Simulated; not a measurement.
At2+, configuration [Hg] 6p3.

All-electron calculation, scalar-relativistic Kohn-Sham, LB94 model potential, spin-polarised, spherical densities, finite nucleus; open shells are filled with parallel spins first (spin-orbit coupling, left out, can overturn this in heavy ions); Fermi nuclear charge, rms radius 5.5391 fm. Program: a radial shooting solver on a logarithmic mesh with Libxc functionals.

Energy parts (hartree):
| part | energy |
|---|---|
| kinetic | 26163.4846 |
| electron-nucleus | -57290.7519 |
| Hartree | 8678.6936 |
(The LB94 potential has no energy functional, so no total or exchange-correlation energy is given.)

Orbitals (lengths in bohr, moments of r in powers of bohr; <r^-3> diverges for s and p1/2; r(max) is where P^2 peaks; r(90%) holds 90 % of the orbital's charge):
1s up: occ. 1; eigenvalue (hartree) -3534.756; <r> 0.01527; r(90%) 0.0281; r(max) 0.009295
1s down: occ. 1; eigenvalue (hartree) -3534.756; <r> 0.01527; r(90%) 0.0281; r(max) 0.009295
2s up: occ. 1; eigenvalue (hartree) -642.3517; <r> 0.06421; r(90%) 0.1000; r(max) 0.05427
2s down: occ. 1; eigenvalue (hartree) -642.3500; <r> 0.06421; r(90%) 0.1000; r(max) 0.05427
2p up: occ. 3; eigenvalue (hartree) -546.8995; <r> 0.05872; r(90%) 0.0959; r(max) 0.04551; <r^-3> 34380
2p down: occ. 3; eigenvalue (hartree) -546.8971; <r> 0.05872; r(90%) 0.0959; r(max) 0.04551; <r^-3> 34380
3s up: occ. 1; eigenvalue (hartree) -157.7323; <r> 0.1657; r(90%) 0.243; r(max) 0.1532
3s down: occ. 1; eigenvalue (hartree) -157.7303; <r> 0.1657; r(90%) 0.243; r(max) 0.1532
3p up: occ. 3; eigenvalue (hartree) -130.6383; <r> 0.1682; r(90%) 0.251; r(max) 0.1541; <r^-3> 8079
3p down: occ. 3; eigenvalue (hartree) -130.6364; <r> 0.1682; r(90%) 0.251; r(max) 0.1541; <r^-3> 8079
3d up: occ. 5; eigenvalue (hartree) -104.1650; <r> 0.1525; r(90%) 0.236; r(max) 0.1256; <r^-3> 958.4
3d down: occ. 5; eigenvalue (hartree) -104.1633; <r> 0.1525; r(90%) 0.236; r(max) 0.1256; <r^-3> 958.4
4s up: occ. 1; eigenvalue (hartree) -37.88676; <r> 0.3636; r(90%) 0.520; r(max) 0.3436
4s down: occ. 1; eigenvalue (hartree) -37.88427; <r> 0.3636; r(90%) 0.520; r(max) 0.3436
4p up: occ. 3; eigenvalue (hartree) -29.04814; <r> 0.3887; r(90%) 0.562; r(max) 0.3639; <r^-3> 2012
4p down: occ. 3; eigenvalue (hartree) -29.04629; <r> 0.3887; r(90%) 0.562; r(max) 0.3639; <r^-3> 2011
4d up: occ. 5; eigenvalue (hartree) -19.15804; <r> 0.4063; r(90%) 0.603; r(max) 0.3689; <r^-3> 213.8
4d down: occ. 5; eigenvalue (hartree) -19.15670; <r> 0.4063; r(90%) 0.603; r(max) 0.3690; <r^-3> 213.7
4f up: occ. 7; eigenvalue (hartree) -8.32883; <r> 0.4161; r(90%) 0.653; r(max) 0.3273; <r^-3> 45.45
4f down: occ. 7; eigenvalue (hartree) -8.32742; <r> 0.4161; r(90%) 0.653; r(max) 0.3273; <r^-3> 45.45
5s up: occ. 1; eigenvalue (hartree) -7.87578; <r> 0.7845; r(90%) 1.11; r(max) 0.7323
5s down: occ. 1; eigenvalue (hartree) -7.87073; <r> 0.7850; r(90%) 1.12; r(max) 0.7322
5p up: occ. 3; eigenvalue (hartree) -5.28943; <r> 0.8910; r(90%) 1.28; r(max) 0.8169; <r^-3> 419.1
5p down: occ. 3; eigenvalue (hartree) -5.28787; <r> 0.8928; r(90%) 1.28; r(max) 0.8172; <r^-3> 417.7
5d up: occ. 5; eigenvalue (hartree) -2.42829; <r> 1.109; r(90%) 1.64; r(max) 0.9629; <r^-3> 31.89
5d down: occ. 5; eigenvalue (hartree) -2.43983; <r> 1.115; r(90%) 1.65; r(max) 0.9659; <r^-3> 31.47
6s up: occ. 1; eigenvalue (hartree) -1.60641; <r> 1.860; r(90%) 2.67; r(max) 1.667
6s down: occ. 1; eigenvalue (hartree) -1.63639; <r> 1.841; r(90%) 2.63; r(max) 1.662
6p up: occ. 3; eigenvalue (hartree) -1.06881; <r> 2.329; r(90%) 3.37; r(max) 2.054; <r^-3> 54.35
6p down: occ. 0; eigenvalue (hartree) -1.08184; <r> 2.287; r(90%) 3.31; r(max) 2.023; <r^-3> 58.14

The highest occupied level is 6p up at -29.084 eV. The configuration is held as typed, so some empty levels lie below it. The density falls to 0.001 e/bohr^3 at r = 4.00 bohr.

Cost: the calculation behind this took 1.6 s (wall time) on one thread (processor not recorded).
